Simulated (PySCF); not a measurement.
Shieldings and the share of exact exchange

Molecule: SMILES CC#[C][GeH2][Br], C₃H₅BrGe.

Bonds (- single, = double, # triple, : aromatic): C1-C2 1.450 Å, C2#C3 1.218 Å, C3-Ge4 1.882 Å, Ge4-Br5 2.315 Å. C1 carries H6, H7, H8; Ge4 carries H9, H10.

GIAO shieldings (ppm, equivalent atoms averaged) in PySCF on the PBE0-D3(BJ)/def2-SVP geometry, basis pcSseg-1, gas phase, non-relativistic:

```csv
functional,exact exchange (%),σ(C1),σ(Ge4),σ(Br5)
BLYP,0,169.5,1356.0,2580.4
BP86,0,173.4,1367.5,2612.1
PBE,0,174.0,1376.5,2623.9
B3LYP,20,173.8,1405.5,2657.9
mPW1PW91,25,177.4,1430.4,2704.6
BHandHLYP,50,179.0,1481.4,2752.0
HF,100,186.4,1604.8,2878.6
```

Task: Fit each shielding as a line in the percentage of exact exchange.

Result: σ(C1) = 172.3 + 0.14 x (rms 1.5 ppm); σ(Ge4) = 1365.5 + 2.38 x (rms 6.7 ppm); σ(Br5) = 2610.5 + 2.75 x (rms 16.3 ppm). The functionals also differ in their semilocal parts, which the line can't hold; Hartree–Fock has no correlation at all.

Task: What does the line predict for PBE0 (25 %), and what does the run give?

Result: σ(C1): 175.8 predicted, 178.6 computed; σ(Ge4): 1425.0 predicted, 1437.7 computed; σ(Br5): 2679.2 predicted, 2711.4 computed ppm.

Cost: 8 timed runs behind this (inputs of 10 atoms) took 11 to 23 s of wall time each (median 18 s), on one thread of Arm Neoverse V1. Of these: HF/pcSseg-1 NMR shielding, 11 s; mPW1PW91/pcSseg-1 NMR shielding, 17 s; BP86/pcSseg-1 NMR shielding, 23 s; BLYP/pcSseg-1 NMR shielding, 23 s. The times give a sense of scale, and aren't a controlled comparison. The hosts were shared with other jobs.
